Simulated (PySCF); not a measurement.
Species: Cr(CO)6, C₆CrO₆ (singlet state).
Geometry (PBE0-D3(BJ)/def2-SVP, Å), atoms numbered from 1 in this order:
```xyz
13
C6CrO6 angstrom
Cr     0.0001   -0.0008    0.0006
C     -0.0083   -0.0030    1.8884
O     -0.0139   -0.0034    3.0300
C      0.0080    0.0034   -1.8871
O      0.0130    0.0069   -3.0287
C      1.8879    0.0090    0.0073
O      3.0294    0.0155    0.0101
C     -1.8876   -0.0096   -0.0084
O     -3.0292   -0.0144   -0.0148
C     -0.0078    1.8868    0.0052
O     -0.0128    3.0285    0.0073
C      0.0083   -1.8887   -0.0035
O      0.0131   -3.0303   -0.0062
```

ESP-fitted charges (e) from the PBE0/pcSseg-1 (pcSseg-2 on Cr) density (PySCF), one withheld:

```csv
atom,bonded to,charge
Cr1,C2 C4 C6 C8 C10 C12,?
C2,Cr1 O3,+0.5721
O3,C2,-0.2621
C4,Cr1 O5,+0.5730
O5,C4,-0.2626
C6,Cr1 O7,+0.5749
O7,C6,-0.2632
C8,Cr1 O9,+0.5756
O9,C8,-0.2636
C10,Cr1 O11,+0.5722
O11,C10,-0.2621
C12,Cr1 O13,+0.5730
O13,C12,-0.2626
```

Q: What is the charge on Cr1?

A: The charges add up to the total charge, 0. The others sum to +1.8646, which leaves -1.8646 e for Cr1 (chromium bonded to 6 C); the computed value is -1.8645, the difference coming from rounding.

Q: Across which bond do the charges differ most?

A: C8–Cr1: +0.5756 on C8 against -1.8645 on Cr1, a difference of 2.4401 e (Cr1–C6 within 0.003 e of it). The lower charge is on the less electronegative element of the two (Pauling values: Cr 1.66, C 2.55).

Q: Take the bonds between elements whose Pauling electronegativities differ by more than 0.25. In how many does the more electronegative atom carry the lower charge?

A: In 6 of 12; it doesn't in Cr1–C2, Cr1–C4, Cr1–C6, Cr1–C8, Cr1–C10 and Cr1–C12.

Q: How much positive and how much negative charge does this set hold in all?

A: +3.4408 e on 6 atoms and -3.4407 e on 7.

The ESP scheme fits charges at the nuclei, held to the total charge, to the electrostatic potential on points at 1.4 to 2.0 times the van der Waals radii. Geometry: PBE0-D3(BJ)/def2-SVP; no solvent, vibrations or thermal averaging.
The closed-shell solution of the metal species wasn't tested for stability.

Timing: the PySCF run behind this (13 atoms in its input) took 91 s (wall time) on one thread (processor not recorded).
